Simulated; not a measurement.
All-electron atom: Ra48+ in [Kr] 4d4 (the NIST ground configuration). All-electron calculation, scalar-relativistic Kohn-Sham, SCAN, spin-polarised, spherical densities, finite nucleus; open shells are filled with parallel spins first (spin-orbit coupling, left out, can overturn this in heavy ions); meta-GGA in the generalised Kohn-Sham scheme; Fermi nuclear charge, rms radius 5.7211 fm. Program: a radial shooting solver on a logarithmic mesh with Libxc functionals.

Radial electron density D(r) = 4 pi r^2 rho(r):

r (bohr),D(r) (e/bohr),spin D(r)
0.001875,39.41,-0.000123
0.002114,45.40,-0.000140
0.002384,52.01,-0.000160
0.002688,59.21,-0.000180
0.00303,66.94,-0.000201
0.003417,75.09,-0.000222
0.003852,83.51,-0.000241
0.004343,91.96,-0.000256
0.004897,100.2,-0.000260
0.005521,107.8,-0.000244
0.006225,114.5,-0.000189
0.007019,119.9,-0.0000622
0.007914,123.6,0.000201
0.008923,125.4,0.000716
0.009981,125.3,0.00161
0.01125,123.4,0.00337
0.01269,120.1,0.00662
0.01431,116.2,0.0127
0.01613,112.7,0.0232
0.01819,111.0,0.0416
0.0205,112.3,0.0736
0.02312,117.3,0.127
0.02607,126.3,0.216
0.02939,138.3,0.359
0.03314,151.3,0.582
0.03736,162.6,0.918
0.04212,169.1,1.40
0.0475,168.8,2.06
0.05355,161.4,2.91
0.06038,149.3,3.92
0.06753,137.8,4.92
0.07614,129.9,5.90
0.08585,130.2,6.53
0.0968,138.2,6.51
0.1091,149.0,5.66
0.1231,154.6,3.98
0.1387,148.2,1.91
0.1564,128.6,0.276
0.1764,101.2,0.0756
0.1989,75.88,2.05
0.2242,60.56,6.02
0.2528,56.35,10.9
0.285,57.39,14.8
0.3214,55.71,16.2
0.3624,47.05,14.5
0.4086,33.20,10.7
0.457,20.00,6.77
0.5152,9.421,3.38
0.5809,3.510,1.35
0.655,1.013,0.419
0.7385,0.2209,0.0994
0.8327,0.03540,0.0174
0.9388,0.004033,0.00218
1.059,0.0003144,0.000186

D(r) has 4 maxima, at r = 0.00936, 0.0446, 0.124, 0.292 bohr, and minima at 0.0185, 0.0805, 0.255 bohr, inside which lie 1.85, 10.89, 29.52 electrons.

The run behind this took 0.16 s of wall time on one thread (processor not recorded).
